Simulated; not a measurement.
Zn II, configuration [Ne] 3s2 3p4 3d10 4s1 4f2 (not the ground configuration). All-electron calculation, Dirac Kohn-Sham, B86b exchange with PBE correlation, spin-unpolarised, spherical densities, finite nucleus; open shells are shared between the two j in proportion to 2j + 1; Fermi nuclear charge, rms radius 3.9283 fm. Program: a radial shooting solver on a logarithmic mesh with Libxc functionals.

Normalised radial functions P(r) = r R(r) (large component), r in bohr:

r          3d5/2   4f7/2
0.004779  0.0000  0.0000
0.00754   0.0001  0.0000
0.0118    0.0005  0.0000
0.01847   0.0018  0.0000
0.02891   0.0061  0.0000
0.04562   0.0205  0.0000
0.0714    0.0623  0.0000
0.1117    0.1694  0.0001
0.1763    0.3987  0.0003
0.276     0.7456  0.0010
0.4319    1.0600  0.0034
0.676     1.0760  0.0102
1.067     0.7367  0.0296
1.669     0.3209  0.0800
2.613     0.0722  0.1875
4.123     0.0054  0.3497
6.453     0.0001  0.4174
10.1      0.0000  0.2165
15.81     0.0000  0.0339

3d5/2: eigenvalue -51.059 eV, 0 radial nodes, <r> = 0.779 bohr, 90 % of the charge inside 1.30 bohr. 4f7/2: eigenvalue -3.178 eV, 0 radial nodes, <r> = 6.60 bohr, 90 % of the charge inside 9.68 bohr.

The calculation behind this took 0.09 s of wall time on one thread (processor not recorded).
